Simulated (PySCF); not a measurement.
PySCF was given this input:
```python
from pyscf import gto, scf, dft, solvent

mol = gto.M(
    atom='''
C     1.177104   -0.158289    0.243833
C    -0.390543   -0.309792    0.142636
O    -1.013111    0.620647   -0.508732
H     1.619392   -0.984470    0.808490
H     1.607145   -0.140501   -0.757431
H     1.421474    0.781985    0.737746
H    -0.726418   -0.433990    1.247535
H    -0.536070   -1.379713   -0.285302
''',
    basis='6-31g',
    charge=-1,
    spin=0,
    verbose=4,
)

mf = dft.RKS(mol)
mf.xc = 'pbe0'
mf = mf.PCM()
mf.with_solvent.method = 'IEF-PCM'
mf.with_solvent.eps = 46.826
mf.kernel()
```

Task: What does this run give for the nuclear repulsion energy, total energy, number of basis functions, Mulliken (on the basis functions themselves) charges in atom order, HOMO-LUMO gap, HOMO energy?

Result: 
```json
{
  "nuclear_repulsion_energy": "74.3459 Eh",
  "total_energy": "-154.278296 Ha",
  "number_of_basis_functions": "37",
  "Mulliken (on the basis functions themselves) charges in atom order": "C1 -0.52, C2 0.04, O3 -0.84, H4 0.11, H5 0.13, H6 0.13, H7 -0.03, H8 -0.03",
  "HOMO-LUMO gap": "7.75 eV",
  "HOMO energy": "-3.95 eV"
}
```
